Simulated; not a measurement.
Reactions of C₂H₅ClSSi (`C[Si]1(Cl)CS1`).

Calculated with an electronic-structure code (gas phase, PBE0-D4/def2-TZVP geometries, no zero-point term in ΔE). CBS: MP2 limit from def2 TZ/QZ plus the TZ coupled-cluster correction, frozen cores. DFT in def2-TZVPP. B3LYP here is the variant with VWN-RPA as its local correlation; programs differ in this. For Ge, Se, V outer-core shells are correlated without core-valence functions, which leaves a few kJ/mol of doubt a bond. Scalar relativity is left out up to krypton. Each species was taken in one conformer, which may not be the lowest.

| reaction | PBE0-D4 (kJ/mol) | B3LYP-D4 (kJ/mol) | HF/CBS(def2) (kJ/mol) |
| --- | --- | --- | --- |
| `C[Si]1(Cl)CS1` + `[NH]=[V]([NH2])([NH2])[NH2]` → `C[N]=[V]([NH2])([NH2])[NH2]` + `Cl[SiH]1CS1` | 57 | 55 | 57 |
| `C[Si]1(Cl)CS1` + `C[Se][Al]([F])[F]` → `C[Si]1(F)CS1` + `C[Se][Al]([F])[Cl]` | -17 | -17 | -28 |
| `C[Si]1(Cl)CS1` + `CCO[SiH3]` → `C[SiH]1CS1` + `CCO[SiH2]Cl` | -11 | -10 | -15 |
| `C[Si]1(Cl)CS1` + `CCCCO` → `OC[Si]1(Cl)CS1` + `CCCC` | 23 | 22 | 35 |
| `C[Si]1(Cl)CS1` + `[CH3][GeH]([SH])[Cl]` → `C[S][GeH]([CH3])[Cl]` + `Cl[SiH]1CS1` | 74 | 72 | 71 |

Q: Give the CCSD(T)/CBS values in the same order. (An estimate is asked.)

A: the program gave: 57, -17, -12, 27, 72 kJ/mol.

Largest T1 diagnostic: 0.032, for `[NH]=[V]([NH2])([NH2])[NH2]`, so its coupled-cluster energy is less sure.

Wall-clock times of runs on species here: PBE0-D4/def2-TZVP vibrational analysis (12 runs), 33 s to 5.1 min each. They ran on 2 to 4 threads of various AMD EPYC and Arm Neoverse processors (where recorded), plus one NVIDIA H100 GPU for 4 of the runs. Some shared hosts and GPUs; development build.
